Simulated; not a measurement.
## Nudged elastic band run: CH$_{6}$BFSi

Input:

```yaml
crystal:
  periodic: [false, false, false]
  atoms:
    - { symbol: C, position_ang: [-0.196144, 1.072522, -1.186825] }
    - { symbol: B, position_ang: [0.44243, -0.199375, -0.523914] }
    - { symbol: F, position_ang: [1.358045, -0.91452, -1.228476] }
    - { symbol: Si, position_ang: [-0.007771, -0.903994, 1.359718] }
    - { symbol: H, position_ang: [-0.033965, 1.96455, -0.540722] }
    - { symbol: H, position_ang: [0.1846, 1.289701, -2.206013] }
    - { symbol: H, position_ang: [-1.302744, 0.954573, -1.233749] }
    - { symbol: H, position_ang: [-0.601159, -2.289707, 1.273472] }
    - { symbol: H, position_ang: [-0.995691, -0.021575, 2.079971] }
    - { symbol: H, position_ang: [1.2356, -1.003375, 2.209638] }
basis:
  gaussian: { orbitals: cc-pVDZ }
hamiltonian:
  xc: blyp
neb:
  order_check: false
  images: 5
  f_tol: 0.05
  max_iterations: 60
  initial_path: idpp
  optimiser: fire
  climbing: immediate
  final_atoms:
    - { symbol: C, position_ang: [0.0941477, 1.15309958, -1.12600689] }
    - { symbol: B, position_ang: [-0.00623094, -0.33081243, -0.6224606] }
    - { symbol: F, position_ang: [-0.09292955, -1.32798013, -1.54238787] }
    - { symbol: Si, position_ang: [-0.04483911, -0.91867248, 1.3525344] }
    - { symbol: H, position_ang: [0.90176887, 1.70791676, -0.60095814] }
    - { symbol: H, position_ang: [0.23040401, 1.25081103, -2.22248385] }
    - { symbol: H, position_ang: [-0.84505408, 1.68535206, -0.8444753] }
    - { symbol: H, position_ang: [1.13635104, -1.80873306, 1.656642] }
    - { symbol: H, position_ang: [-1.2923917, -1.71410418, 1.65100901] }
    - { symbol: H, position_ang: [0.00197475, 0.25192285, 2.30168723] }
```

Command:

```bash
$ dft run input.yaml --threads 1 --pin off --max-ram 2048MiB --backend cpu --events-out ev --progress --plain --runs-dir out
```

Output, in part (warnings, iteration lines, the closing report on the highest movable image, with atoms numbered from 0):

```
NEB end point (image 0): max|allowed force component| = 1.490e-2 eV/Å (the criterion of neb.relax_end_points is 1.000e-2)
NEB end point (image 6): max|allowed force component| = 1.636e-2 eV/Å (the criterion of neb.relax_end_points is 1.000e-2)
NEB iter   1: max|band force component| = 6.138e-1 eV/Å  barrier→ = 0.0529 eV  barrier← = 0.0526 eV  CI = image 3  Δτ_max = 0.0091 Å  (182 SCF iters)
NEB iter   2: max|band force component| = 3.440e-1 eV/Å  barrier→ = 0.0427 eV  barrier← = 0.0425 eV  CI = image 3  Δτ_max = 0.0140 Å  (139 SCF iters)
NEB iter   3: max|band force component| = 3.029e-1 eV/Å  barrier→ = 0.0362 eV  barrier← = 0.0359 eV  CI = image 3  Δτ_max = 0.0114 Å  (154 SCF iters)
NEB iter   4: max|band force component| = 3.690e-1 eV/Å  barrier→ = 0.0324 eV  barrier← = 0.0321 eV  CI = image 3  Δτ_max = 0.0127 Å  (140 SCF iters)
NEB iter   5: max|band force component| = 2.369e-1 eV/Å  barrier→ = 0.0258 eV  barrier← = 0.0255 eV  CI = image 3  Δτ_max = 0.0156 Å  (139 SCF iters)
NEB iter   6: max|band force component| = 1.808e-1 eV/Å  barrier→ = 0.0198 eV  barrier← = 0.0196 eV  CI = image 3  Δτ_max = 0.0132 Å  (138 SCF iters)
NEB iter   7: max|band force component| = 2.399e-1 eV/Å  barrier→ = 0.0185 eV  barrier← = 0.0182 eV  CI = image 3  Δτ_max = 0.0009 Å  (139 SCF iters)
NEB iter   8: max|band force component| = 2.127e-1 eV/Å  barrier→ = 0.0178 eV  barrier← = 0.0175 eV  CI = image 3  Δτ_max = 0.0016 Å  (95 SCF iters)
NEB iter   9: max|band force component| = 1.644e-1 eV/Å  barrier→ = 0.0167 eV  barrier← = 0.0164 eV  CI = image 3  Δτ_max = 0.0022 Å  (104 SCF iters)
NEB iter  10: max|band force component| = 9.882e-2 eV/Å  barrier→ = 0.0156 eV  barrier← = 0.0154 eV  CI = image 3  Δτ_max = 0.0026 Å  (105 SCF iters)
NEB iter  11: max|band force component| = 7.071e-2 eV/Å  barrier→ = 0.0150 eV  barrier← = 0.0147 eV  CI = image 3  Δτ_max = 0.0025 Å  (108 SCF iters)
NEB iter  12: max|band force component| = 1.158e-1 eV/Å  barrier→ = 0.0147 eV  barrier← = 0.0145 eV  CI = image 3  Δτ_max = 0.0004 Å  (104 SCF iters)
NEB iter  13: max|band force component| = 9.936e-2 eV/Å  barrier→ = 0.0146 eV  barrier← = 0.0143 eV  CI = image 3  Δτ_max = 0.0008 Å  (93 SCF iters)
NEB iter  14: max|band force component| = 6.909e-2 eV/Å  barrier→ = 0.0144 eV  barrier← = 0.0141 eV  CI = image 3  Δτ_max = 0.0011 Å  (95 SCF iters)
NEB iter  15: max|band force component| = 5.940e-2 eV/Å  barrier→ = 0.0141 eV  barrier← = 0.0139 eV  CI = image 3  Δτ_max = 0.0011 Å  (96 SCF iters)
NEB iter  16: max|band force component| = 5.494e-2 eV/Å  barrier→ = 0.0139 eV  barrier← = 0.0137 eV  CI = image 3  Δτ_max = 0.0012 Å  (99 SCF iters)
NEB iter  17: max|band force component| = 5.258e-2 eV/Å  barrier→ = 0.0137 eV  barrier← = 0.0135 eV  CI = image 3  Δτ_max = 0.0014 Å  (98 SCF iters)
NEB iter  18: max|band force component| = 6.242e-2 eV/Å  barrier→ = 0.0135 eV  barrier← = 0.0133 eV  CI = image 3  Δτ_max = 0.0017 Å  (98 SCF iters)
NEB iter  19: max|band force component| = 6.454e-2 eV/Å  barrier→ = 0.0132 eV  barrier← = 0.0130 eV  CI = image 3  Δτ_max = 0.0021 Å  (97 SCF iters)
NEB iter  20: max|band force component| = 4.582e-2 eV/Å  barrier→ = 0.0128 eV  barrier← = 0.0126 eV  CI = image 3  Δτ_max = 0.0621 Å  (99 SCF iters)
NEB iter  21: max|band force component| = 9.206e-2 eV/Å  barrier→ = 0.0102 eV  barrier← = 0.0099 eV  CI = image 4  Δτ_max = 0.0311 Å  (29 SCF iters)
NEB iter  22: max|band force component| = 5.539e-2 eV/Å  barrier→ = 0.0069 eV  barrier← = 0.0066 eV  CI = image 4  Δτ_max = 0.0310 Å  (148 SCF iters)
NEB iter  23: max|band force component| = 1.424e-1 eV/Å  barrier→ = 0.0048 eV  barrier← = 0.0045 eV  CI = image 4  Δτ_max = 0.0155 Å  (146 SCF iters)
NEB iter  24: max|band force component| = 3.171e-2 eV/Å  barrier→ = 0.0045 eV  barrier← = 0.0042 eV  CI = image 3  Δτ_max = 0.0000 Å  (284 SCF iters)
Total energy: -12405.08200574 eV, -455.8783552445 hartree
Atom 0 at     0.229402     1.194981    -1.030484 Å, force     0.010467    -0.013590    -0.001664 eV/Å
Atom 1 at     0.174593    -0.326745    -0.637738 Å, force    -0.015654    -0.007616    -0.013492 eV/Å
Atom 2 at     0.412173    -1.255884    -1.599315 Å, force     0.002795     0.009469     0.009392 eV/Å
Atom 3 at    -0.261688    -1.002364     1.261016 Å, force     0.003817     0.009075    -0.002576 eV/Å
Atom 4 at     0.890710     1.760924    -0.337919 Å, force     0.000128     0.006182     0.001031 eV/Å
Atom 5 at     0.557999     1.376083    -2.074481 Å, force    -0.000856     0.001740     0.002117 eV/Å
Atom 6 at    -0.780725     1.646559    -0.897222 Å, force    -0.003105     0.000914    -0.000131 eV/Å
Atom 7 at    -0.262659    -2.504109     1.378226 Å, force     0.001121     0.003592     0.001104 eV/Å
Atom 8 at    -1.616308    -0.492434     1.694083 Å, force     0.001300    -0.002589    -0.000398 eV/Å
Atom 9 at     0.739704    -0.448210     2.246933 Å, force    -0.000012    -0.007176     0.004619 eV/Å
Dipole moment:     0.000420     0.260881    -0.046705 e Å
```

The run converged. The band force fell under the threshold earlier too, but the program's further tests of the path sent the band on. The top lies less than 8 meV above the higher end, about what the thresholds resolve: that end is a shoulder or a very shallow well. Another band between the same ends (5 images) ends at a top of the same energy, where a vibrational analysis finds 1 clearly imaginary mode.

Final band (atoms are numbered from 1 in the order of the input):

| image | path coordinate (Å) | energy (eV) | dihedral F3–B2–Si4–H9 (°) |
| --- | --- | --- | --- |
| 0 | 0.00 | 0.000 | 178 |
| 1 | 0.67 | 0.000 | -164 |
| 2 | 1.35 | 0.003 | -144 |
| 3 | 2.02 | 0.004 | -121 |
| 4 | 2.69 | 0.004 | -99 |
| 5 | 3.36 | 0.002 | -77 |
| 6 | 4.04 | 0.000 | -57 |

Time of the run: 7.9 min on 1 thread of Arm Neoverse N1, on a shared host, peak memory 0.13 GiB.
